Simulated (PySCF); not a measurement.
## [V(CN)6]4- by CASSCF and spin-orbit coupling

[V(CN)6]4- holds V(II), d3, at total charge -4. The structure is a PBE0-D3(BJ)/def2-SVP, IEF-PCM water geometry optimised for multiplicity 4; coordination octahedral, point group Oh, metal–donor distances 2.18 Å.

```
13

V     0.0000    0.0000    0.0000
C     0.0000    2.1764    0.0000
N     0.0000    3.3507    0.0000
C     0.0000   -2.1764    0.0000
N     0.0000   -3.3507    0.0000
C     0.0000    0.0000    2.1764
N     0.0000    0.0000    3.3507
C     0.0000    0.0000   -2.1764
N     0.0000    0.0000   -3.3507
C     2.1764    0.0000    0.0000
N     3.3507    0.0000    0.0000
C    -2.1764    0.0000    0.0000
N    -3.3507    0.0000    0.0000
```

Method (PySCF 2.14, density fitting): CASSCF(3,5) with orbitals averaged over all microstates of the shell, strongly contracted NEVPT2 on the averaged canonical orbitals; basis x2c-TZVPall on the metal, x2c-SVPall elsewhere; spin-free X2C; IEF-PCM water; spin-orbit coupling by state interaction with the mean-field operator over all roots.

Spin-free states:

| 2S+1 | deg. | symmetry | free-ion term | CASSCF / cm⁻¹ | NEVPT2 / cm⁻¹ | f(ED) | occupations |
| --- | --- | --- | --- | --- | --- | --- | --- |
| 4 | 1 | 4A2g | 4F 1.00 | 0 | 0 | – | 1.0 1.0 1.0 0.0 0.0 |
| 2 | 2 | 2Eg | 2G 0.61 | 13514 | 12028 | – | 1.0 1.0 1.0 0.0 0.0 |
| 2 | 3 | 2T1g | 2G 0.39 | 14317 | 12713 | – | 1.0 1.0 1.0 0.0 0.0 |
| 2 | 3 | 2T2g | 2D 0.48 | 20859 | 18708 | – | 0.9 0.9 0.9 0.1 0.1 |
| 4 | 3 | 4T2g | 4F 1.00 | 19146 | 24984 | 0 | 0.7 0.7 0.7 0.5 0.5 |
| 4 | 3 | 4T1g | 4P 0.52 | 27310 | 32099 | 0 | 0.6 0.6 0.6 0.5 0.5 |
| 2 | 1 | 2A1g | 2G 1.00 | 30240 | 34349 | – | 0.7 0.7 0.7 0.5 0.5 |
| 2 | 3 | 2T1g | 2H 0.52 | 33270 | 36995 | – | 0.7 0.7 0.7 0.5 0.5 |
| 2 | 3 | 2T2g | 2G 0.58 | 33340 | 37440 | – | 0.7 0.7 0.7 0.5 0.5 |
| 2 | 2 | 2Eg | 2H 0.50 | 34725 | 37787 | – | 0.7 0.7 0.7 0.5 0.5 |
| 2 | 3 | 2T1g | 2H 0.39 | 39460 | 42578 | – | 0.7 0.7 0.7 0.5 0.5 |
| 2 | 3 | 2T2g | 2F 0.63 | 44416 | 44827 | – | 0.7 0.7 0.7 0.5 0.5 |
| 2 | 1 | 2A2g | 2F 1.00 | 46274 | 46877 | – | 0.7 0.7 0.7 0.5 0.5 |
| 4 | 3 | 4T1g | 4F 0.52 | 42910 | 50939 | 0 | 0.4 0.4 0.4 1.0 1.0 |
| 2 | 2 | 2Eg | 2D 0.76 | 55133 | 53985 | – | 0.6 0.6 0.6 0.6 0.6 |
| 2 | 3 | 2T1g | 2H 0.66 | 53685 | 61181 | – | 0.3 0.3 0.3 1.0 1.0 |
| 2 | 3 | 2T2g | 2D 0.33 | 56525 | 63122 | – | 0.3 0.3 0.3 1.0 1.0 |
| 2 | 3 | 2T1g | 2F 0.63 | 62118 | 67085 | – | 0.3 0.3 0.3 1.0 1.0 |
| 2 | 3 | 2T2g | 2D 0.77 | 79291 | 79716 | – | 0.4 0.4 0.4 1.0 1.0 |
| 2 | 2 | 2Eg | 2D 0.54 | 82796 | 88949 | – | 0.1 0.1 0.1 1.4 1.4 |

Energies are counted from the ground state at NEVPT2 level. Weights follow the labels. f(ED) is the electric-dipole oscillator strength from the ground state at the fixed geometry, without vibronic coupling; occupations, where given, run over the ligand-field orbitals from the lowest.

## Ligand-field fit

```
          cm⁻¹  CASSCF
          10Dq   21140
             B     763
   B, free ion     965
             C    3008
   C, free ion    3573
rms of the fit     839
```

```csv
orbital,CASSCF / cm⁻¹,metal share,main function
1,0,0.93,degenerate set
2,0,0.93,degenerate set
3,0,0.93,degenerate set
4,21140,0.90,degenerate set
5,21140,0.90,degenerate set
```

ζ = 155 cm⁻¹, against 174 for the free ion.

## Spin-orbit levels

```tsv
E / cm⁻¹	deg.	make-up	g (S′ = 1/2)
0.0	4	1.00 4A2g	–
12024.6	4	1.00 2Eg	–
12696.7	4	1.00 2T1g	–
12741.0	2	1.00 2T1g	0.68 0.68 0.68
18681.3	4	1.00 2T2g	–
18772.5	2	1.00 2T2g	2.00 2.00 2.00
24928.8	2	1.00 4T2g	2.98 2.98 2.98
24964.0	4	1.00 4T2g	–
25020.7	4	1.00 4T2g	–
25022.2	2	1.00 4T2g	–
```

Only the lowest levels are listed: 32 of 120 states.

## Magnetism

The ground multiplet follows a spin Hamiltonian with S = 3/2, g = 1.989, 1.989, 1.989, D = 0 (spin-orbit part alone); the lowest levels hold 100 % of the spin-free ground state. μeff is 3.87 μB at 300 K and 3.85 μB at 10 K; the spin-only value is 3.88 μB.

| T / K | χT / cm³ K mol⁻¹ | μeff / μB |
| --- | --- | --- |
| 2 | 1.856 | 3.85 |
| 5 | 1.856 | 3.85 |
| 10 | 1.856 | 3.85 |
| 20 | 1.857 | 3.85 |
| 30 | 1.857 | 3.85 |
| 50 | 1.858 | 3.85 |
| 75 | 1.859 | 3.86 |
| 100 | 1.861 | 3.86 |
| 150 | 1.863 | 3.86 |
| 200 | 1.865 | 3.86 |
| 250 | 1.868 | 3.87 |
| 300 | 1.870 | 3.87 |

Powder magnetisation at 2 K: 0.81 μB at 0.5 T, 1.48 μB at 1 T, 2.31 μB at 2 T, 2.68 μB at 3 T, 2.91 μB at 5 T, 2.97 μB at 7 T.

NEVPT2 lifts 4T2g from 19146 to 24984 cm⁻¹; on the d shell alone it tends to overshoot states that fill the eg-type orbitals.

The job took 28 s on one thread of Intel Xeon Platinum 8488C (shared host), with 216 basis functions and a peak of 0.88 GiB, launched as `OMP_NUM_THREADS=1 python lf_run.py task.json out`.
